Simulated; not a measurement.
The numbers below are computed, except where a source is named.
Valence configurations of Cf+ (all share [Rn]). Level of theory: Dirac Kohn-Sham, LDA (Slater exchange, Perdew-Wang correlation), spin-unpolarised, spherical densities, point nucleus; open shells fill j = l - 1/2 first (a radial shooting solver on a logarithmic mesh with Libxc functionals). Energies are relative to 5f10 7s1; eigenvalues in eV.

valence              E (eV)  e(5f5/2)  e(5f7/2)  e(6d3/2)  e(7p1/2)  e(7s1/2)
5f10 7s1              0.000   -11.499    -9.886         -         -    -9.660
5f9.5 6d0.5 7s1       1.695   -13.423   -11.762    -7.736         -   -10.044
5f8.5 6d0.5 7s1 7p1   9.565   -20.059   -18.293   -10.729    -7.807   -11.980
5f10 7p1              3.561   -12.617   -11.000         -    -6.745         -
5f10 6d1              2.636   -10.329    -8.722    -6.359         -         -
5f9.5 7s1.5           0.573   -14.125   -12.460         -         -   -10.359
5f11                  1.370    -6.928    -5.417         -         -         -
5f10 6d0.5 7s0.5      1.296   -10.890    -9.280    -6.725         -    -9.364
5f9 6d1 7s1           4.038   -15.397   -13.688    -8.333         -   -10.390
5f8 6d0.5 7s0.5 7p2  17.732   -24.032   -22.212   -12.644    -8.673   -13.162

NIST lists [Rn] 5f10 7s1 as the ground configuration; this level of theory agrees among the configurations tried. The energies are those of spherical spin-averaged densities, not of single terms.

Time and hardware: 10 timed runs behind this needed 0.19 to 0.23 s of wall time each (median 0.22 s), on one thread of AMD EPYC 7R43. The hosts were shared with other jobs.
